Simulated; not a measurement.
`C=[CH][GeH2][OH]` + CH₃NH₂ → `C[NH][GeH2][OH]` + `C=C`  (ligand exchange at a Ge–C bond)

Calculated with an electronic-structure code (gas phase, PBE0-D4/def2-TZVP geometries, no zero-point term in ΔE). CCSD(T)/CBS is the MP2 limit (def2-TZVPP, def2-QZVPP) plus CCSD(T) − MP2 in def2-TZVPP, frozen cores. This one scheme is used for every species. For Ge outer-core shells are correlated without core-valence functions, which leaves a few kJ/mol of doubt a bond. Scalar relativity is left out up to krypton. Each species was taken in one conformer, which may not be the lowest.

```csv
species,CCSD(T)/def2-TZVPP energy (Eh)
`C=[CH][GeH2][OH]`,-2230.40910
CH₃NH₂,-95.69970
`C[NH][GeH2][OH]`,-2247.67866
`C=C`,-78.43996
```

(1) Work out ΔE.

Largest T1 diagnostic among the species: 0.012.

Results:

(1) ΔE = (-2247.67866) + (-78.43996) − (-2230.40910) − (-95.69970) = -0.00982 Eh = -25.8 kJ/mol. CCSD(T)/CBS gives -26.6 kJ/mol.

In def2-TZVPP, CCSD(T) changes the Hartree–Fock value by +4.6 kJ/mol (the triples alone add +0.3 kJ/mol) and MP2 changes it by +3.5 kJ/mol.

Wall-clock times of runs on species here (6 to 11 atoms): PBE0-D4/def2-TZVPP single point (4 runs), 0.5 to 2.3 s each; CCSD(T)/def2-TZVPP single point (4 runs), 2.7 s to 2.2 min each. They ran on 2 to 4 threads of AMD EPYC 7R13 or Arm Neoverse V2 (where recorded). Some hosts were shared, and the program was a development build.
